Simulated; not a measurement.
Coulomb parameter of the 4f shell of the samarium ion Sm3+ in the model configuration [Xe] 4f4 6s1, as a second difference U = [E(n + 0.5) + E(n - 0.5) - 2 E(n)] / (0.5)^2 with all orbitals relaxed. "Bare": the charge of the atom changes with n. "Screened": the 6s shell takes up the change at fixed total charge, which measures U(4f,4f) + U(6s,6s) - 2 U(4f,6s). All-electron calculation, scalar-relativistic Kohn-Sham, LDA (Slater exchange, Perdew-Wang correlation), spin-unpolarised, spherical densities, finite nucleus; Fermi nuclear charge, rms radius 5.0819 fm. Program: a radial shooting solver on a logarithmic mesh with Libxc functionals. Estimate both.

Answer. U(bare) = 19.722 eV, U(screened by 6s) = 8.415 eV, against the Slater integral F0(4f,4f) = 29.573 eV with frozen orbitals.

Timing: 5 timed runs behind this took 0.14 s of wall time each, on one thread (processor not recorded).
